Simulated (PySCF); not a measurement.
What settings do to a single point of [Er(H2O)3]3+

The sound run of [Er(H2O)3]3+ (singlet in the valence; each metal's 4f electrons, 11 of them, lie in its core potential, out of spins and levels) uses PySCF 2.14.0, RKS r2SCAN, Er lcecp-1-SVP with ECP57, O def2-SVP, H def2-SVP; non-relativistic Hamiltonian with scalar-relativistic core potentials where named; density fitting; no spin-orbit coupling, grid (50, 194), threshold 1e-8 Eh and 55 cycles, at the relaxed geometry:

```xyz
10

Er    0.0000    0.0000    0.0000
O     2.2305    0.0000    0.0000
H     2.8507    0.7457    0.2068
H     2.8507   -0.7457   -0.2068
O    -1.1153    1.9317    0.0000
H    -2.0712    2.0959    0.2068
H    -0.7795    2.8417   -0.2068
O    -1.1152   -1.9317    0.0000
H    -0.7795   -2.8417    0.2068
H    -2.0712   -2.0959   -0.2068
```

There Er1 has a Mulliken charge of 1.94 e and the dipole about the centre of mass is 0.00 D. Each run below changes one thing and starts from free metal ions and neutral atoms unless it says otherwise; with 55 cycles, smearing, a level shift and second-order steps follow where DIIS fails, and their cycles count. Energy shifts count from the sound run. On f atoms grids over 110 angular points are at least (60, 302).

```
                                change        outcome  cycles  energy shift (eV)  largest force component (eV/Å)  charge on Er1 (e)  dipole about the centre of mass (D)
                         cycle limit 8  not converged       8                  –                               –                  –                                    –
                all coordinates × 0.94      converged       9               0.92                            3.27               1.83                                 0.00
O5 put 1.1 Å from Er1, limit 95 cycles      converged      19              43.34                          134.95               0.99                                 3.65
                        grid (40, 110)      converged      10             0.0232                            0.05               1.94                                 0.00
```

**Question.** How does the run with this change end: start from a density of up to 30 smeared cycles (not counted)?

**Answer.** outcome converged, cycles 6, energy shift (eV) 0.0000, largest force component (eV/Å) 0.01, charge on Er1 (e) 1.94, dipole about the centre of mass (D) 0.00.

Unsound on purpose, so not properties of the compound: O5 put 1.1 Å from Er1, limit 95 cycles.

Forces carry noise of the integration grid, about 0.01 to 0.03 eV/Å.

No frequency check is given that shows the relaxed geometry to be a minimum. An lcecp potential fixes the number of 4f electrons, so in runs with it no electron can move into or out of that shell.

Run times: 7 timed runs behind this (inputs of 10 atoms; 1 unconverged or failed) lasted 3.7 s to 2.4 min of wall time each (median 7.1 s), on 2 threads of Arm Neoverse V1. The hosts were shared with other jobs.
